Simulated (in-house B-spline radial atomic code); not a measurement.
# Es III (Es2+): [He] 2s2 (2p1/2)2 (2p3/2)3 3s2 3p6 3d10 4s2 4p6 4d10 4f14 5s2 5p6 5d10 5f11 6s2 6p6 7s1 (with a hole in an inner shell)

Level of theory: Dirac-Kohn-Sham PBE, spherical fractional occupations, Fermi nucleus of rms radius 5.85048 fm; calculated with a radial B-spline atomic code at the basis-set limit.

Z_r = [3n² - l(l+1)]/(2<r>); Z_e = n√(-2ε); the last column is Slater's effective charge. Values are occupation-weighted means over j. An effective charge above Z reflects the relativistic contraction of the inner shells.

| shell | electrons | ε (eV) | <r> (bohr) | Z_r | Z_e | Slater |
| --- | --- | --- | --- | --- | --- | --- |
| 1s | 2 | -139080 | 0.0122 | 122.93 | 101.11 | 98.70 |
| 2s | 2 | -26968 | 0.05017 | 119.60 | 89.04 | 95.20 |
| 2p | 5 | -22809 | 0.04679 | 106.86 | 81.89 | 95.20 |
| 3s | 2 | -7021 | 0.1307 | 103.32 | 68.15 | 88.60 |
| 3p | 6 | -5754.7 | 0.1352 | 92.49 | 61.70 | 88.60 |
| 3d | 10 | -4550 | 0.1248 | 84.15 | 54.86 | 78.85 |
| 4s | 2 | -1886.8 | 0.2814 | 85.27 | 47.10 | 72.25 |
| 4p | 6 | -1464.8 | 0.3032 | 75.87 | 41.50 | 72.25 |
| 4d | 10 | -1015.2 | 0.3152 | 66.63 | 34.55 | 60.85 |
| 4f | 14 | -588.21 | 0.3047 | 59.07 | 26.30 | 49.45 |
| 5s | 2 | -448.1 | 0.5718 | 65.58 | 28.69 | 42.35 |
| 5p | 6 | -309.97 | 0.6409 | 56.95 | 23.87 | 42.35 |
| 5d | 10 | -157.85 | 0.7434 | 46.41 | 17.03 | 28.85 |
| 6s | 2 | -78.43 | 1.255 | 43.04 | 14.41 | 12.90 |
| 6p | 6 | -45.492 | 1.555 | 34.08 | 10.97 | 12.90 |
| 5f | 11 | -26.091 | 1.066 | 29.55 | 6.92 | 18.50 |
| 7s | 1 | -17.381 | 3.137 | 23.43 | 7.91 | 4.20 |

The least bound orbital is 7s1/2 at -17.38 eV, and it is also the most diffuse (<r> = 3.137 bohr). The part-filled 2p shell lies below the filled 6p shell in orbital energy.

For the 1s electron the small component carries 15.1 % of the norm, the zero-frequency Breit interaction raises the level by 651.9 eV, self-energy by 476 eV, and vacuum polarisation lowers it by 133.1 eV.

Run time: the calculation behind this needed 1.4 s on one thread (processor not recorded).
